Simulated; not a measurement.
All-electron atom: Fl I in [Rn] 5f12 6d10 7s1 7p5 (a chosen configuration; the ground configuration is not known).

Calculated with a radial shooting solver on a logarithmic mesh with Libxc functionals: scalar-relativistic Kohn-Sham, PBE, spin-unpolarised, spherical densities, finite nucleus; Fermi nuclear charge, rms radius 6.1 fm (estimated from 0.836 A^(1/3) + 0.57 fm).

Energy parts (hartree):
part                        energy
total                  -49222.4472
kinetic                 66220.5981
electron-nucleus      -132029.2693
Hartree                 17290.7529
exchange-correlation     -704.5289

Orbitals (lengths in bohr, moments of r in powers of bohr):
orbital	occ.	eigenvalue (hartree)	<r^2>
1s	2	-7418.154	0.0001318
2s	2	-1524.871	0.001911
2p	6	-1130.565	0.002035
3s	2	-411.4750	0.01249
3p	6	-306.5699	0.01526
3d	10	-245.2596	0.01310
4s	2	-119.4908	0.05573
4p	6	-85.56975	0.07154
4d	10	-62.26208	0.07726
4f	14	-40.97089	0.06945
5s	2	-32.39476	0.2129
5p	6	-21.01384	0.2876
5d	10	-12.41632	0.3645
6s	2	-6.71675	0.8387
5f	12	-4.55789	0.4994
6p	6	-3.44642	1.282
6d	10	-1.03996	2.276
7s	1	-0.79879	4.439
7p	5	-0.21698	10.13

The highest occupied level is 7p at -5.904 eV. The density falls to 0.001 e/bohr^3 at r = 4.97 bohr.

Run time: the calculation behind this took 0.24 s of wall time on one thread (processor not recorded).
